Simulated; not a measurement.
Kinetic energies: the exact non-interacting value of the Kohn-Sham orbitals and orbital-free approximations, in hartree. Species: Re [Xe] 4f14 5d5 6s2; Zn2+ [Ar] 3d10; Li [He] 2s1. Calculated with a radial shooting solver on a logarithmic mesh with Libxc functionals: non-relativistic Kohn-Sham, exchange-only LDA, spin-polarised, spherical densities, point nucleus. Every spin shell is full or empty, so the densities are truly spherical. Functionals are evaluated on that one density, not self-consistently.

functional,Re,Zn2+,Li
exact,15772.7,1772.95,7.19340
Thomas-Fermi,15023,1660.0,6.4507
von Weizsacker,5707.2,874.45,7.0002
TF + vW/9,15658,1757.2,7.2285
TF + vW/5,16165,1834.9,7.8507
APBEK,15774,1772.3,7.2096
revAPBEK,15797,1776.5,7.2715
Perdew 92,15659,1757.4,7.2300
Thakkar,15647,1762.8,7.2323
Pearson,15632,1749.6,6.8960
LKT,18338,2186.3,11.333
DePristo-Kress,15736,1769.1,7.1714
Ernzerhof,15692,1764.1,7.4306

Timing: 3 timed runs behind this took 0.08 to 0.32 s of wall time each, on one thread (processor not recorded).
